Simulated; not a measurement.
Excited configurations of Bk III: one electron is placed in a higher orbital outside [Rn] 5f8. The ground configuration is [Rn] 5f9. Method: Dirac Kohn-Sham, LDA (Slater exchange, Perdew-Wang correlation), spin-unpolarised, spherical densities, finite nucleus; open shells are shared between the two j in proportion to 2j + 1; Fermi nuclear charge, rms radius 5.82 fm (estimated from 0.836 A^(1/3) + 0.57 fm); computed with a radial shooting solver on a logarithmic mesh with Libxc functionals. Excitation = E - E(ground); binding = E(ion) - E, where the ion is the core of charge +3; n* = 3/sqrt(2 binding) in atomic units, and the quantum defect is n - n*. Eigenvalue and <r> are those of j = l + 1/2.

outer orbital  excitation (eV)  binding (eV)     n*  quantum defect  eigenvalue (eV)  <r> (bohr)
6d                       5.513        19.076  2.534           3.466          -14.495       2.621
6f                      16.741         7.848  3.950           2.050           -6.232       5.805
7s                       4.119        20.470  2.446           4.554          -17.218       3.207
7d                      15.418         9.171  3.654           3.346           -7.583       6.023
7f                      19.396         5.193  4.856           2.144           -4.307       10.07

Estimate the row for 7p.

Answer. excitation (eV) 9.821; binding (eV) 14.768; n* 2.880; quantum defect 4.120; eigenvalue (eV) -11.752; <r> (bohr) 4.232. The Delta-SCF ionisation energy is 24.589 eV (NIST Atomic Spectra Database: 21.6 eV, semi-empirical). Self-interaction in the functional shifts the binding energies and quantum defects, so they are the method's values and not measured ones. Spin polarisation and multiplet splitting are left out, so open shells lie too high by an amount that depends on their filling. Sharing an open shell by 2j + 1 raises it above the true ground level by a part of the spin-orbit splitting, which enters the differences from NIST.

Beside tabulated values, note that spin-unpolarised runs miss the spin-polarisation part of the exchange energy of open shells.

Timing: 8 timed runs behind this took 0.25 to 0.29 s of wall time each (median 0.28 s), on one thread (processor not recorded).
